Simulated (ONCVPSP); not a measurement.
Configuration tests for Fr (Z = 87) (ONCV)

ONCVPSP 4.0.1 input, shortened (lines: element, Z, core and valence counts, functional; n l f; lmax; l rc ep ncon nbas qcut; lloc lpopt rc5 dvloc0; l nproj debl; icmod fcfact rcfact), PBE, scalar-relativistic:

```
  Fr 87.00   13    3        4      upf
    1    0    2.00
    2    0    2.00
    2    1    6.00
    3    0    2.00
    3    1    6.00
    3    2   10.00
    4    0    2.00
    4    1    6.00
    4    2   10.00
    4    3   14.00
    5    0    2.00
    5    1    6.00
    5    2   10.00
    6    0    2.00
    6    1    6.00
    7    1    1.00
    2
    0    1.75    0.00    3    7    3.60
    1    4.00    0.00    5    8    4.10
    2    3.20    0.02    5    8    3.40
    4    3    1.55   -1.00
    0    2    0.70
    1    3    2.90
    2    3    0.80
    0    0.00    0.00
```

In the s channel the program set the typed energies aside and used -1.100, 0.250 Ha. In the d channel the program set the typed energies aside and used 0.050, 0.850, 1.650 Ha.

Energies are relative to the spin-unpolarised reference configuration 6s2 6p6 7p1; without spin polarisation the order of configurations can differ from experiment.

**Question.** Give the all-electron excitation energy and the error of the potential for: 6s2 6p6 7s1 7p0; 6s2 6p6 7p0; 6s2 6p6 7s0.5 7p0; 6s2 6p6 6d1 7p0.

**Answer.**

| valence configuration | charge | ΔE all-electron (eV) | error AE − PS (meV) |
| --- | --- | --- | --- |
| 6s2 6p6 7s1 7p0 | 0 | -1.607 | +0.2 |
| 6s2 6p6 7p0 | +1 | 2.429 | -0.4 |
| 6s2 6p6 7s0.5 7p0 | +0.5 | -0.073 | -0.2 |
| 6s2 6p6 6d1 7p0 | 0 | 0.320 | -2.1 |

Levels in the configuration 6s2 6p6 6d1 7p0:

```
level  all-electron (eV)  pseudo (eV)
   6s            -29.062      -29.070
   6p            -12.813      -12.822
   6d             -0.610       -0.610
```

Note: no bound ghost flagged; GHOST(+) flagged for s at 17.6 eV, d at 99.9 eV, p at 104.2 eV.

Run time: the ONCVPSP run behind this took 5.9 s of wall time on one thread (processor not recorded).
